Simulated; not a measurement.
Reactions of CH$_{6}$F$_{2}$Si$_{2}$, SMILES `F[SiH2]C[SiH2]F`.

Isolated molecules relaxed with PBE0-D4/def2-TZVP; ΔE leaves out vibrations. CBS: MP2 limit from def2 TZ/QZ plus the TZ coupled-cluster correction, frozen cores. This one scheme is used for every species. DFT in def2-TZVPP. def2 core potentials past Kr. For I outer-core shells are correlated without core-valence functions, which leaves a few kJ/mol of doubt a bond. Each species was taken in one conformer, which may not be the lowest. Close contacts that the SMILES don't draw, and that count in the energies: B···Cl 2.26 Å in `ClC1BCC1`.

```
                                                                      reaction  r2SCAN-D4 (eV)  B2PLYP (eV)  MP2/CBS(def2) (eV)  ωB97M-V (eV)  CCSD(T)/CBS(def2) (eV)
                         `F[SiH2]C[SiH2]F` + `NCF` → `FCN[SiH2]F` + `C[SiH2]F`           -0.55        -0.60               -0.57         -0.56                   -0.56
                                    `F[SiH2]C[SiH2]F` → `FC[SiH2]F` + `[SiH2]`            5.33         5.07                5.53          5.07                    5.19
                                        `F[SiH2]C[SiH2]F` → `C[SiH](F)[SiH2]F`            0.25         0.29                0.38          0.34                    0.31
                         `F[SiH2]C[SiH2]F` + `OCO` → `OCO[SiH2]F` + `C[SiH2]F`           -1.01        -1.06               -1.01         -1.00                   -1.00
               `F[SiH2]C[SiH2]F` + `ClC1BCC1` → `F[SiH2]C[SiH2]Cl` + `FC1BCC1`            0.51         0.58                0.68          0.54                    0.63
`F[SiH2]C[SiH2]F` + `[AlH2][S][SiH3]` → `F[SiH2]C[SiH3]` + `[F][AlH][S][SiH3]`           -0.53        -0.52               -0.53         -0.50                   -0.52
                       `F[SiH2]C[SiH2]F` + `COCI` → `F[SiH2]OCI` + `CC[SiH2]F`           -1.16        -1.22               -1.28         -1.21                   -1.24
                             `F[SiH2]C[SiH2]F` + H₂O → `OC[SiH2]F` + `F[SiH3]`            1.34         1.28                1.50          1.34                    1.41
                          `F[SiH2]C[SiH2]F` + CH₃OH → `COC[SiH2]F` + `F[SiH3]`            1.23         1.18                1.33          1.22                    1.25
                                         `F[SiH2]C[SiH2]F` → `FC[SiH2][SiH2]F`            2.75         2.81                3.06          2.82                    2.86
```

Largest T1 diagnostic: 0.014, for `[SiH2]`.

Wall times of runs on species here (3 to 12 atoms): PBE0-D4/def2-TZVPP single point (24 runs), 0.2 to 5.5 s each on 2 to 4 threads; B97M-V/def2-TZVPP single point (16 runs), 0.55 to 17 s each on 2 to 4 threads; PBE0-D4/def2-TZVP relaxation (24 runs), 0.8 to 99 s each on 2 to 4 threads, plus one NVIDIA H100 GPU for one of the runs; PBE0-D4/def2-TZVP vibrational analysis (16 runs), 0.8 s to 3.8 min each on 2 to 4 threads, plus one NVIDIA H100 GPU for one of the runs. They ran on various AMD EPYC, Arm Neoverse and Intel Xeon processors (where recorded). Some hosts and some GPUs were shared, so the times are rough. The program was a development build.
